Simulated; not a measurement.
Calculated with an electronic-structure code (gas phase, PBE0-D4/def2-TZVP geometries, no zero-point term in ΔE). CBS: MP2 limit from def2 TZ/QZ plus the TZ coupled-cluster correction, frozen cores. Functionals use def2-TZVPP. Each species was taken in one conformer, which may not be the lowest.

Consider the ligand exchange at the Si–C bond: `CC([SiH3])CCl` + `[OH][Al]([SH])[SH]` → `[SiH3][O][Al]([SH])[SH]` + `CCCCl`.

`CC([SiH3])CCl`:

```xyz
14

C     1.348    0.447   -0.514
C     0.198   -0.378    0.054
Si   -0.598    0.505    1.526
C    -0.861   -0.700   -0.974
Cl   -0.235   -1.712   -2.321
H     1.827   -0.075   -1.345
H     2.109    0.645    0.244
H     0.993    1.412   -0.889
H     0.591   -1.325    0.447
H    -1.688   -0.323    2.108
H    -1.170    1.807    1.086
H     0.433    0.758    2.566
H    -1.689   -1.265   -0.547
H    -1.255    0.204   -1.441
```

`[OH][Al]([SH])[SH]`:

```xyz
7

O     1.420    0.971    1.130
Al    0.303    0.162    0.162
S     1.093   -0.694   -1.672
S    -1.786    0.025    0.776
H     1.224    1.397    1.962
H    -0.100   -1.185   -2.047
H    -2.154   -0.676   -0.309
```

`[SiH3][O][Al]([SH])[SH]`:

```xyz
10

Si    0.001   -1.418    1.226
O    -0.085   -0.151    0.212
Al   -0.018    1.081   -0.920
S    -1.350    2.788   -0.771
S     1.398    1.011   -2.566
H     1.243   -2.196    0.971
H    -1.174   -2.306    1.025
H     0.013   -0.939    2.633
H    -1.924    2.298    0.342
H     1.895   -0.168   -2.151
```

`CCCCl`:

```xyz
11

C     1.042    0.766    0.123
C    -0.412    0.374    0.310
C    -0.741   -1.016   -0.183
Cl   -0.539   -1.171   -1.955
H     1.316    0.760   -0.933
H     1.230    1.768    0.515
H     1.707    0.073    0.646
H    -1.068    1.093   -0.189
H    -0.672    0.400    1.375
H    -1.776   -1.281    0.026
H    -0.087   -1.766    0.264
```

```
    level  ΔE (eV)
r2SCAN-D4    -1.25
   B2PLYP    -1.34
```

(1) What does CCSD(T)/CBS give? (Best estimate.)

Largest T1 diagnostic among the species: 0.012.

Answers

(1) The program gave: -1.26 eV. The listed levels differ from it by 0.01, -0.08 eV.

From PBE to PBE0 (25 % exact exchange), in def2-TZVPP and without D4, ΔE moves by −0.08 eV. The D4 term adds +0.06 eV with B3LYP and +0.03 eV with PBE0; it sums over pairs of atoms, weighted by their polarisabilities, and B3LYP, whose exchange is more repulsive, gets the larger term.

B3LYP here is the variant with VWN-RPA as its local correlation; programs differ in this.

CCSD(T)/CBS has its own doubt, a few kJ/mol and more with outer-core shells, so smaller differences from it don't rank the levels.

Wall-clock times of runs on species here (7 to 14 atoms): PBE0-D4/def2-TZVPP single point (4 runs), 3 to 4.3 s each; r2SCAN-D4/def2-TZVPP single point (4 runs), 4.3 to 7.5 s each; PBE0-D4/def2-TZVP relaxation (4 runs), 22 to 97 s each; PBE0-D4/def2-TZVP vibrational analysis (3 runs), 75 s to 3.3 min each; CCSD(T)/def2-TZVPP single point (4 runs), 50 s to 11 min each. They ran on 2 to 4 threads of Arm Neoverse V1 or Arm Neoverse V2 (where recorded). Some hosts were shared, and the program was a development build.
